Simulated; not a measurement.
A set of 12 reactions (isomerisation), with CCSD(T)/CBS values in kJ/mol:

```csv
reaction,ΔE
`C=NC#CC` → `c1cc[nH]c1`,-226.1
`CB1C[SiH2]1` → `BC1C[SiH2]1`,-27.1
`O=C/N=C\[SiH3]` → `CO[SiH2]C#N`,-193.1
`C[SiH2]SCF` → `FCSC[SiH3]`,109.2
`[CH3][AlH][NH][SiH2]C` → `C[CH]([SiH3])[AlH][NH2]`,110.4
`CCBO[SiH3]` → `B[SiH2]COC`,404.0
`S[SiH]1C=C1` → `[SiH3]C#CS`,68.1
`B1CC[SiH2]1` → `CB1C[SiH2]1`,1.3
`[SiH3]N[SiH2][SiH2]Cl` → `[SiH3][SiH2]N[SiH2]Cl`,-21.4
`C=C(Cl)C(C)=O` → `C=C(C)C(=O)Cl`,-30.5
`C[SiH2]BS` → `B[SiH](C)S`,50.8
`[F][Al]1[CH]=[CH]1` → `FC#[C][AlH2]`,255.6
```

Gas-phase electronic energies from the program, PBE0-D4/def2-TZVP geometries. CBS: MP2 limit from def2 TZ/QZ plus the TZ coupled-cluster correction, frozen cores. DFT in def2-TZVPP. B3LYP here is the variant with VWN-RPA as its local correlation; programs differ in this. Each species was taken in one conformer, which may not be the lowest.

Q: Give the mean, mean absolute and largest difference (level minus CCSD(T)/CBS, kJ/mol) for: B3LYP-D4, ωB97M-V, B2PLYP, PBE, PBE0, B3LYP, HF/def2-TZVPP, MP2/def2-TZVPP, SCS-MP2/def2-TZVPP, CCSD/def2-TZVPP, HF/def2-QZVPP, MP2/def2-QZVPP, SCS-MP2/def2-QZVPP, MP2/CBS(def2). (Best estimate.)

A: the program gave:
```tsv
level	mean	mean absolute	largest
B3LYP-D4	-0.3	7.9	22.4
ωB97M-V	0.0	3.6	10.9
B2PLYP	-0.7	5.6	-14.0
PBE	0.6	12.9	48.6
PBE0	1.1	9.1	32.5
B3LYP	0.3	9.6	20.6
HF/def2-TZVPP	0.4	13.4	29.5
MP2/def2-TZVPP	-2.9	6.1	-15.8
SCS-MP2/def2-TZVPP	-3.0	6.3	-17.1
CCSD/def2-TZVPP	-0.5	3.3	8.4
HF/def2-QZVPP	0.6	13.4	28.2
MP2/def2-QZVPP	-2.4	6.7	-19.0
SCS-MP2/def2-QZVPP	-2.3	5.7	-18.0
MP2/CBS(def2)	-2.1	7.1	-21.1
```

The largest T1 diagnostic in the set is 0.017, for `O=C/N=C\[SiH3]` (customary mark 0.02).

CCSD(T)/CBS is a level of theory with its own doubt, and the functionals carry their triple-zeta basis error, so these figures describe this set and don't rank the functionals.

Wall times of runs on species here (6 to 15 atoms): PBE0-D4/def2-TZVPP single point (23 runs), 1.4 to 10 s each; B3LYP-D4/def2-TZVPP single point (23 runs), 1.9 to 14 s each; wB97M-V/def2-TZVPP single point (23 runs), 4.3 to 31 s each; MP2/def2-QZVPP single point (23 runs), 7 to 62 s each; PBE0-D4/def2-TZVP vibrational analysis (18 runs), 56 s to 6.3 min each; CCSD(T)/def2-TZVPP single point (23 runs), 16 s to 15 min each. They ran on 2 to 4 threads of various AMD EPYC, Arm Neoverse and Intel Xeon processors (where recorded). Some hosts were shared, and the program was a development build.
